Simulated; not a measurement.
Reactions of CH₈O₂Si₂ (`C[SiH](O)[SiH2]O`).

Program: an electronic-structure code. Geometries: PBE0-D4/def2-TZVP. ΔE: electronic, gas phase. CCSD(T)/CBS adds triple-zeta CCSD(T) − MP2 to the extrapolated MP2 energy (def2 sets, frozen cores). This one scheme is used for every species. Double bonds are as drawn, so ΔE can hold a change between cis and trans. Functionals use def2-TZVPP. B3LYP here is the variant with VWN-RPA as its local correlation; programs differ in this. Elements past krypton have def2 core potentials. For Mo, Sn outer-core shells are correlated without core-valence functions, which leaves a few kJ/mol of doubt a bond. Each species was taken in one conformer, which may not be the lowest.

```csv
reaction,B3LYP-D4 (kJ/mol),r2SCAN-D4 (kJ/mol)
`C[SiH](O)[SiH2]O` + `C=CC=S` → `O[SiH2]C=S` + `C=C[SiH](C)O`,-9,-7
`C[SiH](O)[SiH2]O` + `O[SiH](F)F` → `O[SiH2]O[SiH](F)F` + `C[SiH2]O`,-139,-135
`C[SiH](O)[SiH2]O` + `SC1=NC1` → `O[SiH2]C1=NC1` + `C[SiH](O)S`,-121,-121
`C[SiH](O)[SiH2]O` + `O[Si](O)(O)S` → `O[SiH2]S[Si](O)(O)O` + `C[SiH2]O`,-91,-95
`C[SiH](O)[SiH2]O` + `F[SiH2]O[SiH2]F` → `C[SiH](O)[SiH3]` + `O[SiH](F)O[SiH2]F`,-42,-46
`C[SiH](O)[SiH2]O` + `CO[SiH](O)O` → `CO[SiH](O)O[SiH2]O` + `C[SiH2]O`,-145,-141
`C[SiH](O)[SiH2]O` + `[O]=[Mo](=[O])([OH])[Cl]` → `C[SiH](Cl)[SiH2]O` + `[O]=[Mo](=[O])([OH])[OH]`,16,15
`C[SiH](O)[SiH2]O` + `[CH3][SnH]([NH2])[OH]` → `C[O][SnH]([CH3])[NH2]` + `O[SiH2][SiH2]O`,102,109
`C[SiH](O)[SiH2]O` + `C/N=C(/F)Cl` → `C[SiH](F)[SiH2]O` + `C/N=C(/O)Cl`,-71,-71
`C[SiH](O)[SiH2]O` + `C=C[O][AlH2]` → `O[SiH2][O][AlH2]` + `C=C[SiH](C)O`,-203,-202
```

Task: Give the CCSD(T)/CBS values in the same order. (An estimate is asked.)

Result: The calculation gave: -21, -142, -134, -95, -43, -148, 21, 108, -74, -219 kJ/mol.

Largest T1 diagnostic: 0.025, for `[O]=[Mo](=[O])([OH])[OH]`.

Wall-clock times of runs on species here (6 to 15 atoms): PBE0-D4/def2-TZVPP single point (28 runs), 1.8 to 9.1 s each on 2 to 4 threads, plus one NVIDIA H100 GPU for 3 of the runs; PBE0-D4/def2-TZVP vibrational analysis (19 runs), 49 s to 11 min each on 2 to 4 threads. They ran on various AMD EPYC, Arm Neoverse and Intel Xeon processors (where recorded). Some hosts and some GPUs were shared with other jobs. The program was a development build.
